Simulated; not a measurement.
Calculated with an electronic-structure code (gas phase, PBE0-D4/def2-TZVP geometries, no zero-point term in ΔE). CBS: MP2 limit from def2 TZ/QZ plus the TZ coupled-cluster correction, frozen cores. Functionals use def2-TZVPP. B3LYP here is the variant with VWN-RPA as its local correlation; programs differ in this. def2 core potentials past Kr. For As, In outer-core shells are correlated without core-valence functions, which leaves a few kJ/mol of doubt a bond. Scalar relativity is left out up to krypton. Each species was taken in one conformer, which may not be the lowest. Close contacts that the SMILES don't draw, and that count in the energies: In···O 2.48 Å in `OC[CH2][InH2]`.

`OC[CH2][InH2]` + `N[AsH2]` → `OCN[AsH2]` + `[CH3][InH2]`  (substitution at a C–C bond)

`OC[CH2][InH2]`:

```xyz
11

O     0.459   -1.362    0.040
C    -0.208   -0.509    1.020
C    -0.288    0.906    0.498
In    0.010    0.423   -1.623
H     1.396   -1.407    0.252
H     0.316   -0.615    1.975
H    -1.201   -0.946    1.134
H     0.518    1.539    0.873
H    -1.242    1.379    0.730
H    -1.322   -0.132   -2.572
H     1.563    0.725   -2.328
```

`N[AsH2]`:

```xyz
6

N     0.333   -0.897    0.017
As    0.194    0.862    0.585
H    -0.287   -1.148   -0.740
H     1.284   -1.107   -0.256
H    -1.237    0.737    1.094
H    -0.287    1.553   -0.699
```

`OCN[AsH2]`:

```xyz
10

O     1.316   -1.306   -0.921
C     0.499   -0.210   -0.623
N     0.111   -0.225    0.767
As   -1.198    0.948    1.347
H     0.846   -2.095   -0.632
H     1.085    0.674   -0.906
H    -0.425   -0.210   -1.218
H     0.924   -0.169    1.369
H    -2.263    0.443    0.380
H    -0.897    2.150    0.435
```

`[CH3][InH2]`:

Cartesian coordinates in Å:
```
C 0.867 0.198 0.478
In -0.989 -0.203 -0.538
H 0.722 0.864 1.328
H 1.285 -0.743 0.845
H 1.594 0.637 -0.207
H -2.506 0.092 0.240
H -0.973 -0.844 -2.146
```

Q: Is it downhill or uphill in electronic energy at CCSD(T)/CBS, and by how much? (Best estimate.)

A: The calculation gave: Uphill: ΔE = +6.2 kcal/mol.

Q: What do these levels give: PBE-D4, r2SCAN-D4, ωB97X-V, PBE, PBE0, B3LYP, HF/def2-TZVPP, CCSD(T)/def2-TZVPP, MP2/def2-QZVPP, SCS-MP2/def2-QZVPP, HF/CBS(def2), MP2/CBS(def2)? (Best estimate.)

A: Computed: PBE-D4 3.7, r2SCAN-D4 4.6, ωB97X-V 4.5, PBE 3.4, PBE0 3.7, B3LYP 3.0, HF/def2-TZVPP 2.3, CCSD(T)/def2-TZVPP 4.9, MP2/def2-QZVPP 6.0, SCS-MP2/def2-QZVPP 5.5, HF/CBS(def2) 2.2, MP2/CBS(def2) 6.6 kcal/mol.

Largest T1 diagnostic among the species: 0.013.

In def2-TZVPP, CCSD(T) changes the Hartree–Fock value by +2.6 kcal/mol (the triples alone add +0.3 kcal/mol) and MP2 changes it by +2.9 kcal/mol.

Wall-clock times of runs on species here (6 to 11 atoms): PBE-D4/def2-TZVPP single point (4 runs), 1.4 to 2.9 s each; PBE0-D4/def2-TZVPP single point (4 runs), 1.3 to 3 s each; wB97X-V/def2-TZVPP single point (4 runs), 4.3 to 9.5 s each; MP2/def2-QZVPP single point (4 runs), 11 to 20 s each; CCSD(T)/def2-TZVPP single point (4 runs), 14 s to 2.8 min each; PBE0-D4/def2-TZVP vibrational analysis (3 runs), 45 s to 2.3 min each. They ran on 2 to 4 threads of various AMD EPYC, Arm Neoverse and Intel Xeon processors (where recorded). Some hosts were shared with other jobs. The program was a development build.
